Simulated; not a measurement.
Basis sets compared for [closo-1-(NCS)B7H6]2- (CH₆B₇NS²⁻). Total charge -2; singlet. Geometry PBE-D4/def2-SVPD. The program on 4 threads of Intel Xeon on a shared host; times are rough, and most runs start from earlier orbitals.

```xyz
16

B     0.2661   -1.1680    0.9746
B     1.4954   -0.2769    0.2707
B    -0.1765    0.4382    0.2456
B    -0.6433   -0.2086   -1.3887
B     0.9334    0.3160   -1.1898
B     0.5798   -1.4361   -0.8063
B    -1.0557   -1.1258   -0.0510
H     0.3167   -1.7314    2.0609
H     2.6034   -0.0739    0.7516
N    -0.6698    1.6600    0.9316
C    -1.0652    2.6359    1.4805
S    -1.6124    3.9876    2.2414
H    -1.3750    0.0531   -2.3352
H     1.5578    1.0291   -1.9655
H     0.9875   -2.4462   -1.3732
H    -2.1422   -1.6529    0.1529
```

A multiply charged anion in the gas phase is held together partly by the finite basis. At PBE-D4/def2-SVPD, PBE-D4/def2-TZVPD, PBE0-D4/def2-SVPD, PBE0-D4/def2-TZVPD the highest occupied level of the charge -2 singlet lies above zero (up to 2.59 eV). The electron is either unbound and held by the finite basis, or the level is raised by self-interaction error.

```json
{"level": "PBE-D4/def2-SVPD", "functions": "255", "energy (Eh)": "-667.8800", "HOMO (eV)": "2.59", "LUMO (eV)": "5.41", "wall time": "8 s"}
{"level": "PBE0-D4/def2-SVPD", "functions": "255", "energy (Eh)": "-667.9521", "HOMO (eV)": "1.55", "LUMO (eV)": "5.93", "wall time": "11 s"}
```

Estimate the rows for PBE-D4/def2-TZVPD (with forces), PBE0-D4/def2-TZVPD.


```
                          level  functions  energy (Eh)  HOMO (eV)  LUMO (eV)  wall time
PBE-D4/def2-TZVPD (with forces)        433    -668.2767       2.57       4.51       21 s
             PBE0-D4/def2-TZVPD        433    -668.3465       1.56       4.82       36 s
```
